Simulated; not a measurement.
Someone proposes this structure and relaxes it. CH8OSi2 (intended: SMILES OC[SiH2][SiH3]), force-field geometry of the drawing.

```xyz
12

O     -2.5534     0.3255     0.3224
C     -1.1950     0.5357     0.5878
Si    -0.1479    -0.5733    -0.4967
Si     2.0092    -0.2397    -0.0275
H     -2.7513     0.7963    -0.5290
H     -0.9188     1.5999     0.4161
H     -0.9914     0.2860     1.6494
H     -0.3967    -0.2537    -1.9101
H     -0.4938    -1.9791    -0.2402
H      2.2537    -0.5563     1.3874
H      2.8355    -1.1092    -0.8779
H      2.3501     1.1678    -0.2815
```
Charge 0, spin multiplicity 1.

Method: B3LYP (VWN5)/def2-TZVP, restricted.

After 14 energy evaluations the energy has fallen by 5.05 kcal/mol and the intended bonds are there. The end point (C1): minimum.

Final geometry:
```xyz
12

O     -2.6663     0.4284     0.3050
C     -1.2713     0.5694     0.6075
Si    -0.1702    -0.5590    -0.4645
Si     2.1266    -0.2518    -0.0417
H     -2.8103     0.6714    -0.6162
H     -0.9524     1.6170     0.5270
H     -1.1662     0.2935     1.6590
H     -0.4538    -0.2394    -1.8917
H     -0.5417    -1.9785    -0.2384
H      2.4467    -0.5678     1.3734
H      2.9355    -1.1383    -0.9151
H      2.5237     1.1549    -0.3041
```

Another start of this set ends 0.45 kcal/mol lower at this level (same bonds; that end against this one: another conformation, O–C–Si–Si torsions 53° against 177°; C1). Bonds are judged by distance (1.2 times the sum of covalent radii, 1.32 for bridging hydrogen, 1.5 where pieces are held stiffly; atoms across a flat four-ring of two O, N, S or halogen bridges, and doubly bridged s-block atoms, are not joined).
